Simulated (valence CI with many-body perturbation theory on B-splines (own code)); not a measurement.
Forbidden lines of Mc¹⁰⁺

Level of theory: valence CI with perturbative core correlation (CI+MBPT): five valence electrons over a frozen Dirac-Fock core [Rn] 5f14, radial functions for each j: 7 s, 7 p, 8 d, 6 f, 4 g, 1 h, with the one-electron correlation potential Σ1 (screened to all orders), the two-electron term Σ2, the three-electron term Σ3, Breit, model QED; selected single and double excitations, second order for the rest, scaled by the run's own slope (own B-spline code, finite nucleus).

No measured levels were compared; by estimate terms of the open shell hold to 2 to 4 % of their energy, and close levels can change places. Among the levels kept, up to 1300 cm⁻¹ of a level comes from second order outside the variational space, and about a tenth of that is noise between levels of different J, which matters for small intervals. Excitations out of the core, of the other parity, are not computed and may begin above about 43.4 eV (a cautious bound); beyond it only levels of the ground parity were kept, without lifetimes. The start configuration was taken from a lighter ion of the sequence.

Lines 51 to 100 of 120 in falling wavelength, among levels below 350250 cm⁻¹, chosen from the decays that carry over 1 % of a level's rate. Wavelengths and rates use the calculated energies, so an error of 2000 cm⁻¹ moves a line at 1989 Å by 4 % and its rate by three times that or more. Electric multipoles are in the length gauge, E1 and E2 with the static RPA response of the core. S is in atomic units (e²a₀⁴ for E2 and M2, e²a₀⁶ for E3), for M1 in squared Bohr magnetons. Weak lines are less certain than strong ones. Lines between different terms over intervals too small for the method are left out, as are lines whose strength nearly cancels.

Levels are named by their leading jj configuration (3d3/2^4 stands for four electrons in 3d with j = 3/2), which in mixed levels can hold well under half, so a name can repeat and another be missing. Letters in brackets count levels of one name in rising energy.

```tsv
λ vac (Å)	Upper	Lower	Type	A (s⁻¹)	S (a.u.)
1989	(6d3/2^3 6d5/2^2) J=7/2 [a]	(6d3/2^4 6d5/2) J=5/2	M1	1.06e+03	2.48e+00
1946	(6d3/2^2 6d5/2^3) J=3/2 [b]	(6d3/2^3 6d5/2^2) J=7/2 [b]	E2	1.91e+01	1.91e+00
1946	(6d3/2^3 6d5/2^2) J=3/2 [a]	(6d3/2^4 6d5/2) J=5/2	M1	2.56e+03	2.79e+00
1943	(6d3/2^2 6d5/2^3) J=13/2	(6d3/2^3 6d5/2^2) J=11/2	M1	3.75e+02	1.43e+00
1897	(6d3/2^2 6d5/2^3) J=3/2 [a]	(6d3/2^3 6d5/2^2) J=3/2 [a]	M1	2.20e+03	2.22e+00
1871	(6d3/2^2 6d5/2^3) J=5/2 [b]	(6d3/2^3 6d5/2^2) J=3/2 [a]	M1	3.81e+02	5.54e-01
1855	(6d3/2^2 6d5/2^3) J=7/2 [b]	(6d3/2^3 6d5/2^2) J=5/2 [b]	M1	2.49e+01	4.72e-02
1843	(6d3/2 6d5/2^4) J=5/2 [b]	(6d3/2^2 6d5/2^3) J=7/2 [a]	M1	3.33e+02	4.63e-01
1832	(6d3/2^2 6d5/2^3) J=5/2 [b]	(6d3/2^3 6d5/2^2) J=7/2 [a]	M1	7.91e+02	1.08e+00
1800	(6d3/2^2 6d5/2^3) J=5/2 [c]	(6d3/2^3 6d5/2^2) J=5/2 [b]	M1	8.60e+01	1.12e-01
1798	(6d3/2^2 6d5/2^3) J=9/2 [b]	(6d3/2^3 6d5/2^2) J=9/2	M1	1.99e+03	4.30e+00
1797	(6d3/2^2 6d5/2^3) J=7/2 [b]	(6d3/2^3 6d5/2^2) J=9/2	M1	6.05e+02	1.04e+00
1787	(6d3/2^2 6d5/2^3) J=3/2 [b]	(6d3/2^3 6d5/2^2) J=1/2	M1	2.66e+02	2.26e-01
1762	(6d3/2^2 6d5/2^3) J=7/2 [c]	(6d3/2^3 6d5/2^2) J=7/2 [b]	M1	8.29e+02	1.34e+00
1743	(6d3/2 6d5/2^4) J=5/2 [a]	(6d3/2^2 6d5/2^3) J=5/2 [a]	M1	2.72e+03	3.21e+00
1738	(6d3/2^3 6d5/2^2) J=9/2	(6d3/2^4 6d5/2) J=5/2	E2	4.10e+00	5.82e-01
1734	(6d3/2^2 6d5/2^3) J=3/2 [b]	(6d3/2^3 6d5/2^2) J=5/2 [b]	M1	4.68e+02	3.62e-01
1712	(6d3/2^2 6d5/2^3) J=7/2 [a]	(6d3/2^3 6d5/2^2) J=5/2 [a]	M1	6.04e+02	9.00e-01
1691	(6d3/2^2 6d5/2^3) J=9/2 [b]	(6d3/2^3 6d5/2^2) J=11/2	M1	6.44e+02	1.15e+00
1687	(6d3/2^3 6d5/2^2) J=5/2 [b]	(6d3/2^4 6d5/2) J=5/2	M1	3.80e+01	4.05e-02
1687	(6d3/2^3 6d5/2^2) J=5/2 [b]	(6d3/2^4 6d5/2) J=5/2	E2	2.22e+01	1.62e+00
1672	(6d3/2^2 6d5/2^3) J=1/2 [b]	(6d3/2^3 6d5/2^2) J=1/2	M1	1.06e+03	3.69e-01
1600	(6d3/2 6d5/2^4) J=5/2 [b]	(6d3/2^2 6d5/2^3) J=5/2 [a]	M1	3.72e+03	3.39e+00
1591	(6d3/2^2 6d5/2^3) J=9/2 [b]	(6d3/2^3 6d5/2^2) J=7/2 [a]	M1	6.41e+02	9.57e-01
1590	(6d3/2^2 6d5/2^3) J=7/2 [b]	(6d3/2^3 6d5/2^2) J=7/2 [a]	M1	3.24e+01	3.86e-02
1586	(6d3/2^2 6d5/2^3) J=7/2 [c]	(6d3/2^3 6d5/2^2) J=5/2 [b]	M1	4.03e+02	4.77e-01
1576	(6d3/2^2 6d5/2^3) J=5/2 [c]	(6d3/2^3 6d5/2^2) J=3/2 [a]	M1	5.07e+02	4.42e-01
1556	(6d3/2^2 6d5/2^3) J=3/2 [c]	(6d3/2^3 6d5/2^2) J=3/2 [b]	M1	4.32e+02	2.42e-01
1549	(6d3/2^2 6d5/2^3) J=5/2 [c]	(6d3/2^3 6d5/2^2) J=7/2 [a]	M1	1.40e+03	1.16e+00
1543	(6d3/2^2 6d5/2^3) J=7/2 [c]	(6d3/2^3 6d5/2^2) J=9/2	M1	6.44e+02	7.02e-01
1533	(6d3/2 6d5/2^4) J=5/2 [a]	(6d3/2^3 6d5/2^2) J=3/2 [b]	M1	3.69e+02	2.95e-01
1526	(6d3/2^2 6d5/2^3) J=3/2 [b]	(6d3/2^3 6d5/2^2) J=3/2 [a]	M1	5.88e+02	3.09e-01
1525	(6d3/2^3 6d5/2^2) J=7/2 [b]	(6d3/2^4 6d5/2) J=5/2	M1	4.61e+01	4.85e-02
1522	(6d3/2^2 6d5/2^3) J=9/2 [c]	(6d3/2^3 6d5/2^2) J=7/2 [b]	M1	7.73e+02	1.01e+00
1494	(6d3/2^2 6d5/2^3) J=3/2 [a]	(6d3/2^3 6d5/2^2) J=5/2 [a]	M1	1.61e+03	7.94e-01
1441	(6d3/2^2 6d5/2^3) J=1/2 [b]	(6d3/2^3 6d5/2^2) J=3/2 [a]	M1	1.66e+03	3.68e-01
1422	(6d3/2 6d5/2^4) J=5/2 [b]	(6d3/2^3 6d5/2^2) J=3/2 [b]	M1	3.89e+02	2.48e-01
1356	(6d3/2^2 6d5/2^3) J=9/2 [c]	(6d3/2^3 6d5/2^2) J=9/2	E2	2.06e+01	8.45e-01
1315	(6d3/2^2 6d5/2^3) J=7/2 [b]	(6d3/2^3 6d5/2^2) J=5/2 [a]	M1	1.61e+01	1.09e-02
1294	(6d3/2^2 6d5/2^3) J=9/2 [c]	(6d3/2^3 6d5/2^2) J=11/2	M1	2.18e+02	1.75e-01
1279	(6d3/2^2 6d5/2^3) J=3/2 [c]	(6d3/2^3 6d5/2^2) J=7/2 [b]	E2	7.58e+01	9.26e-01
1263	(6d3/2 6d5/2^4) J=5/2 [a]	(6d3/2^3 6d5/2^2) J=7/2 [b]	M1	1.30e+02	5.81e-02
1258	(6d3/2^3 6d5/2^2) J=3/2 [b]	(6d3/2^4 6d5/2) J=5/2	M1	2.95e+02	8.72e-02
1258	(6d3/2^3 6d5/2^2) J=3/2 [b]	(6d3/2^4 6d5/2) J=5/2	E2	3.11e+01	3.50e-01
1253	(6d3/2^2 6d5/2^3) J=3/2 [b]	(6d3/2^3 6d5/2^2) J=5/2 [a]	M1	1.25e+02	3.66e-02
1235	(6d3/2^2 6d5/2^3) J=9/2 [c]	(6d3/2^3 6d5/2^2) J=7/2 [a]	M1	7.58e+01	5.29e-02
1208	(6d3/2^2 6d5/2^3) J=3/2 [c]	(6d3/2^3 6d5/2^2) J=1/2	M1	3.80e+02	9.95e-02
1187	(6d3/2 6d5/2^4) J=5/2 [b]	(6d3/2^3 6d5/2^2) J=7/2 [b]	M1	9.04e+01	3.36e-02
1184	(6d3/2^2 6d5/2^3) J=3/2 [c]	(6d3/2^3 6d5/2^2) J=5/2 [b]	M1	2.16e+02	5.32e-02
1174	(6d3/2^2 6d5/2^3) J=7/2 [c]	(6d3/2^3 6d5/2^2) J=5/2 [a]	M1	2.14e+01	1.03e-02
```

Cost: the calculation behind this took 27 min (wall time) on one thread of Intel Xeon at 2.3 GHz. The host was shared with other jobs, which can slow a run.
